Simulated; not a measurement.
Results of a calculation; reference values are marked as such.
Species: Ds I. Configuration: [Hg] 5f14 6p5 6d9 7s2 (a chosen configuration; the ground configuration is not known).

Level of theory: scalar-relativistic Kohn-Sham, LDA (Slater exchange, Perdew-Wang correlation), spin-unpolarised, spherical densities, finite nucleus; Fermi nuclear charge, rms radius 6.05 fm (estimated from 0.836 A^(1/3) + 0.57 fm) (a radial shooting solver on a logarithmic mesh with Libxc functionals).

Energy parts (eV):
| part | energy |
|---|---|
| total | -1215030.68 |
| kinetic | 1582306.71 |
| electron-nucleus | -3215534.03 |
| Hartree | 435564.00 |
| exchange-correlation | -17367.36 |

Orbitals (lengths in bohr, moments of r in powers of bohr):
| orbital | occ. | eigenvalue (eV) | <r> | <r^4> |
|---|---|---|---|---|
| 1s | 2 | -182791.8 | 0.01016 | 7.004e-08 |
| 2s | 2 | -36876.30 | 0.04265 | 8.635e-06 |
| 2p | 6 | -28087.29 | 0.04256 | 0.00001010 |
| 3s | 2 | -9829.282 | 0.1111 | 0.0003066 |
| 3p | 6 | -7477.919 | 0.1202 | 0.0004424 |
| 3d | 10 | -5990.326 | 0.1107 | 0.0003551 |
| 4s | 2 | -2773.742 | 0.2372 | 0.005751 |
| 4p | 6 | -2012.151 | 0.2649 | 0.009157 |
| 4d | 10 | -1446.195 | 0.2735 | 0.01114 |
| 4f | 14 | -912.1749 | 0.2602 | 0.01027 |
| 5s | 2 | -703.9575 | 0.4696 | 0.08436 |
| 5p | 6 | -451.1386 | 0.5417 | 0.1527 |
| 5d | 10 | -246.9315 | 0.6135 | 0.2670 |
| 6s | 2 | -122.1483 | 0.9712 | 1.552 |
| 5f | 14 | -59.8216 | 0.7496 | 0.7357 |
| 6p | 5 | -55.9748 | 1.218 | 4.055 |
| 7s | 2 | -8.9372 | 2.574 | 89.73 |
| 6d | 9 | -7.5627 | 1.853 | 30.46 |

The highest occupied level is 6d at -7.563 eV. The electron density at the nucleus is 3.346e+07 e/bohr^3 (large components only).

Timing: the run behind this took 0.2 s of wall time on one thread (processor not recorded).
